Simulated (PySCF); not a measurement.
A mixed set of molecules. Method: TDDFT PBE0/def2-SVPD, vertical, gas phase, core orbitals frozen in the response in PySCF 2.14.0, density-fitted response routines. Geometries: PBE0-D3(BJ)/def2-SVP; one conformer of each isolated species. Triplets are in the Tamm–Dancoff approximation. Relativistic effects are left out although some hold elements past zinc.

Question: Rank by computed lowest singlet excitation energy, lowest first.
A. `CC(C)Br`
B. `[CH3][Zn][Cl]`
C. `CCC[Si@H](P)O[SiH3]`
D. `[Si@@](P)(OCC)([SiH3])C`
E. `CO[Si@@](C)(P)[SiH2]C`
F. `C(CCC=O)CC`

Answer: F (4.38 eV), E (5.77 eV), D (5.92 eV), A (6.11 eV), C (6.24 eV), B (6.76 eV).

```csv
SMILES,S1 (eV),α (au),T1 (eV),first f ≥ 0.01 (nm),LUMO (eV),S1 mainly
CCCCCC=O,4.38,78.2,3.73,177,-0.68,H→L (99%)
CO[Si@@](C)(P)[SiH2]C,5.77,126.9,4.95,215,-0.09,H→L (82%)
CCO[Si@@](C)([SiH3])P,5.92,128.6,5.05,210,0.00,H→L+1 (60%)
CC(C)Br,6.11,61.4,5.46,169,-0.11,H→L (98%)
CCC[Si@H](P)O[SiH3],6.24,121.1,5.57,193,0.01,H→L (53%)
[CH3][Zn][Cl],6.76,51.1,5.94,184,-0.65,H-2/H-1→L (≥96%)
```

H and L stand for HOMO and LUMO. A slash joins orbitals within 0.01 eV of each other, whose weights are summed (≥ marks a lower bound).

- `CCCCCC=O`: S1 has the pattern of n→π* at C=O.
- `CO[Si@@](C)(P)[SiH2]C`: Löwdin shares by element: HOMO phosphorus 38%, silicon 35%, oxygen 7% (atoms not listed hold the other 20%); LUMO silicon 40%, phosphorus 14%, carbon 8% or more (atoms not listed hold the other 38%).
- `CCO[Si@@](C)([SiH3])P`: Löwdin shares by element: HOMO phosphorus 49%, silicon 26%, oxygen 7% (atoms not listed hold the other 18%); LUMO silicon 38%, phosphorus 22%, hydrogen 6% or more (atoms not listed hold the other 33%).
- `CC(C)Br`: Löwdin shares by element: HOMO (one of a set within 0.03 eV) bromine 83%, carbon 10% or more; LUMO bromine 57%, carbon 27% or more (atoms not listed hold the other 17%).
- `CCC[Si@H](P)O[SiH3]`: Löwdin shares by element: HOMO phosphorus 58%, silicon 11% or more, oxygen 10%, hydrogen 6% or more; LUMO silicon 41%, oxygen 11%, hydrogen 9% or more (atoms not listed hold the other 39%).
- `[CH3][Zn][Cl]`: for S1 the Löwdin share of zinc is 5% in HOMO-1 and 50% in LUMO.

Cost: 6 timed runs behind this (TDDFT PBE0/def2-SVPD; inputs of 6 to 20 atoms) took 7.1 s to 8.3 min of wall time each (median 2.9 min), on one thread of various AMD EPYC, Arm Neoverse and Intel Xeon processors (where recorded). Some hosts were shared, so the times are rough.
